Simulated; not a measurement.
Basis-set extrapolation for `CO[SiH2]OC` (PBE0-D4/def2-TZVP geometry, frozen core). Multiplicity 1, RHF reference.

```json
{"": "HF", "def2-TZVPP": "-519.232754", "def2-QZVPP": "-519.254012"}
{"": "MP2 correlation", "def2-TZVPP": "-0.944326", "def2-QZVPP": "-1.014650"}
{"": "CCSD(T) correlation", "def2-TZVPP": "-1.023864", "def2-QZVPP": "not run"}
```

Energies in hartree. Use E(X) = E(∞) + A·exp(−7.88·√X) for Hartree–Fock and E(X) = E(∞) + B·X^(−2.97) for correlation, with X = 3 and 4, and add CCSD(T) minus MP2 of the smaller set to the MP2 limit.

**Question.** What is the CCSD(T) energy at the basis-set limit?

**Answer.** HF limit: -519.254012 + (-0.021258) × 0.13774 = -519.25694. MP2 limit: -1.014650 + (-0.070324) × 0.74074 = -1.06674. Higher-order term: -1.023864 − (-0.944326) = -0.07954. Total: -520.40322 hartree, 92.0 kcal/mol below CCSD(T)/def2-TZVPP.

Wall-clock times of runs on this molecule (13 atoms): PBE0-D4/def2-TZVPP single point, 9 s; PBE0-D4/def2-TZVP relaxation, 39 s. They ran on one NVIDIA H100 GPU, with 2 threads of AMD EPYC 7R13. The hosts and some GPUs were shared with other jobs. The program was a development build.
